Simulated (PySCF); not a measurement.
Compound: C3H10AlN.
Numbering: `[NH3+:1][AlH2-:2][CH:3]1[CH2:4][CH2:5]1` (hydrogens: H6, H7, H8 on N1; H9, H10 on Al2; H11 on C3; H12, H13 on C4; H14, H15 on C5)

Structure used (PBE0-D3(BJ)/def2-SVP), in Å, numbered top down from 1:
```xyz
15
C3H10AlN angstrom
N      2.2011    0.2920   -0.1845
Al     0.6525    0.4289    1.1869
C     -0.6658   -0.6915    0.2469
C     -2.0925   -0.2193    0.0723
C     -1.1823   -0.2372   -1.1090
H      2.5666   -0.6596   -0.2412
H      1.8399    0.5324   -1.1094
H      2.9862    0.9131    0.0146
H      1.3941   -0.1326    2.4983
H      0.3537    2.0086    1.0838
H     -0.5836   -1.7838    0.3337
H     -2.8972   -0.9603    0.1078
H     -2.3757    0.7538    0.4883
H     -0.8492    0.7283   -1.5115
H     -1.3636   -0.9900   -1.8835
```

The closed-shell ground state was solved at several levels (PySCF, density fitting, gas phase, non-relativistic).

| level | basis functions | HOMO (eV) | LUMO (eV) | gap (eV) | dipole (D) |
| --- | --- | --- | --- | --- | --- |
| PBE0/6-311+G(2d,p) | 203 | -6.83 | -0.72 | 6.11 | 5.10 |
| B3LYP/pcSseg-1 | 142 | -6.62 | -0.34 | 6.28 | 5.28 |
| PBE0/cc-pVDZ | 124 | -6.72 | 0.28 | 7.00 | 5.25 |
| PBE0/IGLO-III | 284 | -6.82 | -0.40 | 6.42 | 5.10 |
| B97-D/pcSseg-1 | 142 | -5.57 | -0.74 | 4.83 | 5.26 |
| PBE0/6-31G* | 94 | -6.57 | 0.40 | 6.97 | 5.39 |
| KT3/pcSseg-1 | 142 | -5.68 | -1.02 | 4.66 | 5.14 |
| B3LYP/6-31G* | 94 | -6.32 | 0.10 | 6.42 | 5.38 |
| PBE0/pcSseg-2 | 327 | -6.83 | -0.52 | 6.31 | 5.13 |

Question: Estimate the row for KT2/pcSseg-1, a basis of 142 functions; the other rows only guide the guess.

Answer: HOMO -5.68 eV, LUMO -0.96 eV, gap 4.72 eV, dipole 5.15 D.

Question: Over all these levels, which gives the widest orbital gap and which the narrowest?

Answer: PBE0/cc-pVDZ (global hybrid, 25 % exact exchange) has the widest, 7.00 eV, and KT3/pcSseg-1 (GGA) the narrowest, 4.66 eV. Functional and basis both differ between the two, so the spread mixes both effects.

Question: How much does the basis alone move the frontier levels among the 5 PBE0 rows?

Answer: The HOMO by 0.26 eV and the LUMO by 1.12 eV. By rising basis size (HOMO, LUMO in eV): 6-31G* -6.57, 0.40; cc-pVDZ -6.72, 0.28; 6-311+G(2d,p) -6.83, -0.72; IGLO-III -6.82, -0.40; pcSseg-2 -6.83, -0.52.

Question: How far do the dipole and the HOMO energy spread over the levels?

Answer: The dipole runs from 5.10 to 5.39 D (mean 5.22 D) and the HOMO from -6.83 to -5.57 eV.

One conformer stands for the species.

Time and hardware: 10 timed runs behind this (inputs of 15 atoms) took 8.7 to 60 s of wall time each (median 25 s), on one thread of Arm Neoverse N1 or Arm Neoverse V1. Of these: PBE0/6-31G* NMR shielding, 8.7 s; B3LYP/6-31G* indirect spin-spin coupling, 14 s; PBE0/6-311+G(2d,p) NMR shielding, 24 s; B97-D/pcSseg-1 NMR shielding, 26 s; KT2/pcSseg-1 NMR shielding, 26 s; PBE0/pcSseg-2 NMR shielding, 60 s. The times give a sense of scale, and aren't a controlled comparison. The hosts were shared with other jobs, which can slow a run.
